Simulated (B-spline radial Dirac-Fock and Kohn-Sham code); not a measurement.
# Elastic scattering of 504 eV electrons by neutral roentgenium

Model: relativistic (Dirac) partial waves in the static field of the Dirac-Fock atom with Furness-McCarthy exchange, without polarisation or absorption potentials. Program: a radial atomic solver.

| θ (°) | dσ/dΩ (a₀²/sr) | Sherman function |
| --- | --- | --- |
| 5 | 68.7 | -0.003 |
| 10 | 26.3 | -0.012 |
| 15 | 6.35 | -0.038 |
| 20 | 1.85 | -0.034 |
| 25 | 2.02 | 0.062 |
| 30 | 2.37 | 0.104 |
| 35 | 1.92 | 0.139 |
| 40 | 1.01 | 0.198 |
| 45 | 0.258 | 0.345 |
| 50 | 0.0198 | -0.862 |
| 55 | 0.260 | -0.320 |
| 60 | 0.679 | -0.146 |
| 65 | 0.950 | -0.078 |
| 70 | 0.910 | -0.036 |
| 75 | 0.618 | 0.003 |
| 80 | 0.267 | 0.056 |
| 85 | 0.0471 | 0.101 |
| 90 | 0.0320 | -0.683 |
| 95 | 0.160 | -0.325 |
| 100 | 0.299 | -0.249 |
| 105 | 0.339 | -0.242 |
| 110 | 0.260 | -0.282 |
| 115 | 0.128 | -0.409 |
| 120 | 0.0411 | -0.614 |
| 125 | 0.0558 | 0.021 |
| 130 | 0.150 | 0.144 |
| 135 | 0.243 | 0.136 |
| 140 | 0.254 | 0.135 |
| 145 | 0.166 | 0.163 |
| 150 | 0.0457 | 0.304 |
| 155 | 0.0107 | -0.118 |
| 160 | 0.158 | -0.089 |
| 165 | 0.498 | -0.042 |
| 170 | 0.932 | -0.021 |
| 175 | 1.30 | -0.009 |

The total elastic cross section is 12.8 a₀², the first transport cross section 3.56 a₀² and the second, weighted with (3/2) sin²θ, 4.84 a₀². The mean deflection is ⟨1 − cos θ⟩ = 0.279, and 9.8 % of the collisions scatter beyond 90°.

On this grid of angles the cross section has minima near 20°, 50°, 90°, 120°, 155°, from interference among the few low partial waves with large phase shifts.

Phase shifts modulo π (rad) for κ = −1 to −5: -1.318, -0.840, -0.145, 0.321, 0.606.

Values without a named source are computed, but for edge energies of neutral atoms, which are taken from tables.
